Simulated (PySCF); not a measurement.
Which setting was changed?

All runs: PySCF with density fitting, gas phase, non-relativistic, closed shells, each molecule at its own PBE0-D3(BJ)/def2-TZVP geometry. Shieldings use GIAOs. Starting from B97-2/pcSseg-2, one thing was changed at a time: the functional to wB97X-D, the functional to KT3, the functional to PBE0.

Changes against B97-2/pcSseg-2 in 7 molecules:

| molecule | changed to | mean 13C shielding (ppm) | mean 1H shielding (ppm) | HOMO energy (eV) |
| --- | --- | --- | --- | --- |
| C[Si](C)(C)Cl | wB97X-D | +0.8 | 0.00 | -2.12 |
| C[Si](C)(C)Cl | KT3 | -2.3 | -0.01 | +0.96 |
| C[Si](C)(C)Cl | PBE0 | +0.5 | -0.11 | -0.25 |
| Cc1cccc(N)c1 | wB97X-D | -3.1 | -0.03 | -1.97 |
| Cc1cccc(N)c1 | KT3 | +5.3 | +0.11 | +0.74 |
| Cc1cccc(N)c1 | PBE0 | -1.7 | -0.14 | -0.24 |
| CC(C)(C)Cl | wB97X-D | +0.6 | +0.01 | -2.17 |
| CC(C)(C)Cl | KT3 | -2.1 | -0.03 | +1.00 |
| CC(C)(C)Cl | PBE0 | +0.4 | -0.11 | -0.27 |
| Cc1cccc(C)n1 | wB97X-D | -2.6 | -0.03 | -1.98 |
| Cc1cccc(C)n1 | KT3 | +4.5 | +0.10 | +0.91 |
| Cc1cccc(C)n1 | PBE0 | -1.5 | -0.14 | -0.24 |
| CC(C)CCl | wB97X-D | +1.1 | +0.02 | -2.17 |
| CC(C)CCl | KT3 | -2.5 | -0.03 | +1.01 |
| CC(C)CCl | PBE0 | +0.8 | -0.10 | -0.26 |
| CCc1ccncc1 | wB97X-D | -2.4 | -0.03 | -2.19 |
| CCc1ccncc1 | KT3 | +4.1 | +0.09 | +1.06 |
| CCc1ccncc1 | PBE0 | -1.5 | -0.14 | -0.28 |
| NCc1ccccc1 | wB97X-D | -3.2 | -0.05 | -2.08 |
| NCc1ccccc1 | KT3 | +5.2 | +0.11 | +0.95 |
| NCc1ccccc1 | PBE0 | -2.0 | -0.15 | -0.27 |

For `CCCCCl` the B97-2/pcSseg-2 run gave mean 13C shielding 151.2 ppm, mean 1H shielding 29.90 ppm, HOMO energy -8.03 eV. The changed runs lost their labels:

```csv
run,mean 13C shielding (ppm),mean 1H shielding (ppm),HOMO energy (eV)
A,148.1,29.84,-7.02
B,152.1,29.79,-8.30
C,152.7,29.93,-10.19
```

Question: Which run belongs to which change?

Answer: A: KT3; B: PBE0; C: wB97X-D.

```csv
run,"change of mean 13C shielding (ppm), here / mean of the others","change of mean 1H shielding (ppm), here / mean of the others","change of HOMO energy (eV), here / mean of the others",next best match
A,-3.1 / +1.7,-0.06 / +0.05,+1.01 / +0.95,PBE0
B,+0.9 / -0.7,-0.11 / -0.13,-0.27 / -0.26,KT3
C,+1.5 / -1.3,+0.03 / -0.02,-2.16 / -2.10,PBE0
```

Each run is given to the change whose mean effect on the other molecules lies nearest, every quantity measured in units of its scatter between molecules.

Question: Would one quantity have been enough? Give each run to the change with the nearest mean effect on that quantity alone.

Answer: HOMO energy: 3 of 3 runs rightly; mean 1H shielding: 1 of 3 runs rightly; mean 13C shielding: 0 of 3 runs rightly.

Only sets that this rule tells apart clearly are shown.

Wall time of the runs with 14 to 17 atoms in the input: B97-2/pcSseg-2 NMR shielding (8 runs), 32 s to 3.1 min each; PBE0/pcSseg-2 NMR shielding (8 runs), 35 s to 3.9 min each; KT3/pcSseg-2 NMR shielding (8 runs), 44 s to 3.9 min each; wB97X-D/pcSseg-2 NMR shielding (8 runs), 43 s to 4.3 min each. They ran on 1 to 2 threads of various AMD EPYC, Arm Neoverse and Intel Xeon processors. The times give a sense of scale, and aren't a controlled comparison. The hosts were shared, so the times are rough.
